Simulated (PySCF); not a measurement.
Spin-rotation constants: `C[C@@H]1C=C[C@@]1(C)Br`, C6H9Br

Geometry:
```csv
atom,x (Å),y (Å),z (Å)
C1,-1.393,-1.108,-0.215
C2,-0.887,0.225,0.307
C3,-0.774,1.360,-0.682
C4,0.529,1.546,-0.491
C5,0.654,0.417,0.487
C6,1.583,-0.720,0.133
Br7,1.110,1.043,2.320
H8,-1.219,-1.894,0.515
H9,-0.905,-1.378,-1.148
H10,-2.464,-1.041,-0.397
H11,-1.443,0.499,1.207
H12,-1.513,1.825,-1.309
H13,1.264,2.235,-0.862
H14,1.437,-1.561,0.808
H15,2.618,-0.393,0.205
H16,1.395,-1.047,-0.888
```

Method: GIAO HF/pcSseg-1 magnetisability, rotational g tensor and spin-rotation constants, non-relativistic, gas phase in PySCF. Geometry: GFN2-xTB.

The calculation is non-relativistic, which matters for the atoms heavier than Zn.

Problem. Give the nuclear spin-rotation constants along the inertial axes (H = +C I·J) beside the isotropic shieldings.

Solution. Rotational constants 3.0334, 1.1652, 1.1152 GHz. A star marks the isotopologue with that one atom substituted, in its own axes.
| atom | isotope | Caa (kHz) | Cbb (kHz) | Ccc (kHz) | mean (kHz) | σ (ppm) |
| --- | --- | --- | --- | --- | --- | --- |
| Br7 | 79Br | 1.241 | 2.249 | 1.881 | 1.790 | 2245.0 |
| H8 | 1H | -0.285 | -0.001 | -0.118 | -0.135 | 30.7 |
| H9 | 1H | -0.238 | -0.128 | -0.026 | -0.131 | 31.3 |
| H10 | 1H | -0.170 | -0.119 | -0.051 | -0.113 | 30.8 |
| H11 | 1H | -0.272 | -0.126 | 0.034 | -0.121 | 28.9 |
| H12 | 1H | -0.038 | -0.004 | -0.117 | -0.053 | 25.7 |
| H13 | 1H | -0.309 | -0.032 | 0.011 | -0.110 | 25.7 |
| H14 | 1H | -0.344 | 0.005 | -0.094 | -0.144 | 30.3 |
| H15 | 1H | -0.172 | -0.126 | -0.029 | -0.109 | 30.1 |
| H16 | 1H | -0.019 | -0.124 | -0.104 | -0.082 | 30.9 |
| C1 | 13C* | 0.391 | 0.148 | 0.142 | 0.227 | 176.9 |
| C2 | 13C* | 0.481 | 0.235 | 0.202 | 0.306 | 142.6 |
| C3 | 13C* | 0.838 | 0.508 | 0.308 | 0.551 | 43.9 |
| C4 | 13C* | 0.746 | 0.540 | 0.332 | 0.539 | 40.5 |
| C5 | 13C* | 0.545 | 0.270 | 0.238 | 0.351 | 123.8 |
| C6 | 13C* | 0.414 | 0.165 | 0.174 | 0.251 | 166.0 |

For the geometry as given, no vibrational averaging.

Problem. How do the rotational constants and the g tensor change when H8, H9, H10, H11, H12, H13, H14, H15, H16 are replaced by deuterium?

Solution. Constants 2.4463, 1.0355, 0.9914 GHz; g -0.0053, -0.0064, -0.0065, against -0.0064, -0.0071, -0.0069 before.

The PySCF run behind this (16 atoms in its input) took 20 s on one thread of Arm Neoverse V1, with a peak memory of 0.84 GiB. The host was shared, so the time is rough.
